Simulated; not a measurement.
The numbers below are computed, except where a source is named.
Question: These are the eigenvalues of the occupied orbitals of an atom or ion with whole-number occupations (hartree). Code: a radial shooting solver on a logarithmic mesh with Libxc functionals. Model: scalar-relativistic Kohn-Sham, exchange-only LDA, spin-polarised, spherical densities, finite nucleus; Fermi nuclear charge, rms radius of each element as measured or else 0.836 A^(1/3) + 0.57 fm.

1s up: -3823.554
1s down: -3823.554
2s up: -702.9231
2s down: -702.9230
2p up: -592.8867
2p down: -592.8866
3s up: -174.4610
3s down: -174.4609
3p up: -143.5336
3p down: -143.5334
3d up: -114.7145
3d down: -114.7144
4s up: -42.87218
4s down: -42.87202
4p up: -32.74565
4p down: -32.74546
4d up: -21.89873
4d down: -21.89853
4f up: -10.16641
4f down: -10.16620
5s up: -9.05104
5s down: -9.05062
5p up: -6.01557
5p down: -6.01501
5d up: -2.69747
5d down: -2.69662
6s up: -1.45025
6s down: -1.44819
6p up: -0.77625
6p down: -0.76933
7s up: -0.27820

Which element is it, and in what charge state? The configuration may be excited. Open shells, if any, are filled with parallel spins first.

Answer: Z = 88, radium, charge +1: Ra+ in [Rn] 7s1. The list shows which subshells hold electrons but not how many an open one holds; the 1s level, -3823.6 hartree, gives Z - s = 87.4 by -(Z - s)^2/2, which with screening and relativity narrows Z to a few neighbours, and the depths of the outer levels then fix element, charge and occupations together.

Cost: the calculation behind this needed 1.9 s of wall time on one thread (processor not recorded).
